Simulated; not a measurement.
Mo(CNH)(CO)5 (C₆HMoNO₅). Charge 0, multiplicity 1. Geometry PBE-D4/def2-SVP; atoms count from 1.

```csv
atom,x (Å),y (Å),z (Å)
Mo1,-0.308,0.096,-0.007
C2,1.693,-0.526,0.037
N3,2.825,-0.878,0.061
H4,3.788,-1.177,0.083
C5,-2.258,0.702,-0.049
O6,-3.366,1.047,-0.073
C7,-0.468,-0.307,1.999
O8,-0.558,-0.535,3.132
C9,-0.132,0.493,-2.012
O10,-0.032,0.718,-3.145
C11,-0.886,-1.825,-0.438
O12,-1.212,-2.911,-0.682
C13,0.288,2.011,0.425
O14,0.625,3.093,0.670
```

In the def2 sets Mo takes a core potential; there is no spin–orbit coupling. Single mean-field runs in def2-TZVP are fitted with def2-universal-jkfit.

(1) Estimate the Mulliken populations from the PBE0/def2-TZVP orbitals of the program.

(2) And the Mayer bond orders between heavy atoms (over 0.3)?

Results:

(1) 
| atom | charge (e) | d electrons |
| --- | --- | --- |
| Mo1 | 0.09 | 4.88 |
| C2 | -0.04 | – |
| N3 | -0.21 | – |
| H4 | 0.33 | – |
| C5 | 0.07 | – |
| O6 | -0.11 | – |
| C7 | 0.07 | – |
| O8 | -0.10 | – |
| C9 | 0.07 | – |
| O10 | -0.10 | – |
| C11 | 0.07 | – |
| O12 | -0.10 | – |
| C13 | 0.07 | – |
| O14 | -0.10 | – |
Mulliken values depend strongly on the basis.

(2) Mo1–C2 0.87 (2.10 Å); Mo1–C5 1.01 (2.04 Å); Mo1–C7 0.96 (2.05 Å); Mo1–C9 0.96 (2.05 Å); Mo1–C11 0.96 (2.05 Å); Mo1–C13 0.96 (2.05 Å); C2–N3 2.37 (1.19 Å); C5–O6 2.25 (1.16 Å); C7–O8 2.27 (1.16 Å); C9–O10 2.27 (1.16 Å); C11–O12 2.27 (1.16 Å); C13–O14 2.27 (1.16 Å).
